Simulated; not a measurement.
## Ligand exchange: CH6Cl2Si2 + C3H3F3 → CH7ClSi2 + C3H2ClF3

Species: CH6Cl2Si2 `C[SiH2][SiH](Cl)Cl`, singlet; C3H3F3 `F/C=C/C(F)F`, singlet; CH7ClSi2 `C[SiH2][SiH2]Cl`, singlet; C3H2ClF3 `F/C(Cl)=C\C(F)F`, singlet. The partners trade Cl for H: Si–Cl and C–H bonds give way to Si–H and C–Cl.

Shapes, held fixed at every level: PBE0-D4/def2-TZVP. Flexible molecules stand in one conformer, not always the lowest. Programs: an electronic-structure code. Electronic energies: no zero-point or thermal term.

```json
{"level": "PBE-D4/def2-TZVPP", "kind": "GGA", "ΔE (kJ/mol)": "+151.8", "less CCSD(T)/CBS estimate": "-15.1"}
{"level": "B3LYP-D4/def2-TZVPP", "kind": "global hybrid", "ΔE (kJ/mol)": "+162.8", "less CCSD(T)/CBS estimate": "-4.1"}
{"level": "wB97M-V/def2-TZVPP", "kind": "range-separated hybrid", "ΔE (kJ/mol)": "+165.3", "less CCSD(T)/CBS estimate": "-1.6"}
{"level": "wB97X-V/def2-TZVPP", "kind": "range-separated hybrid", "ΔE (kJ/mol)": "+161.2", "less CCSD(T)/CBS estimate": "-5.7"}
{"level": "MP2/def2-TZVPP", "kind": "perturbation theory", "ΔE (kJ/mol)": "+166.0", "less CCSD(T)/CBS estimate": "-0.9"}
{"level": "CCSD(T)/def2-TZVPP", "kind": "coupled cluster or CI", "ΔE (kJ/mol)": "+161.5", "less CCSD(T)/CBS estimate": "-5.4"}
{"level": "CCSD(T)/CBS estimate", "kind": "coupled cluster or CI", "ΔE (kJ/mol)": "+166.9", "less CCSD(T)/CBS estimate": "0.0"}
```

The highest level, CCSD(T)/CBS estimate, gives ΔE = +166.9 kJ/mol; the levels span +151.8 to +166.9. The column of differences is taken from that level and isn't an error. No measured value is set beside it here. The CBS estimate extrapolates MP2 from def2-TZVPP and def2-QZVPP and adds CCSD(T) − MP2 in the triple-zeta set, cores frozen.

Run times: 23 of the runs behind this (inputs of 9 to 11 atoms) needed 1.6 s to 5.4 min of wall time each (median 8 s), on 4 threads of AMD EPYC 7R13 or Arm Neoverse V2 (where recorded). Of these: PBE-D4/def2-TZVPP single point (4 runs), 1.6 to 3.2 s each; PBE0-D4/def2-TZVP vibrational analysis (3 runs), 81 s to 2.5 min each. The times give a sense of scale, and aren't a controlled comparison. Some hosts were shared, so the times are rough. The program was a development build.
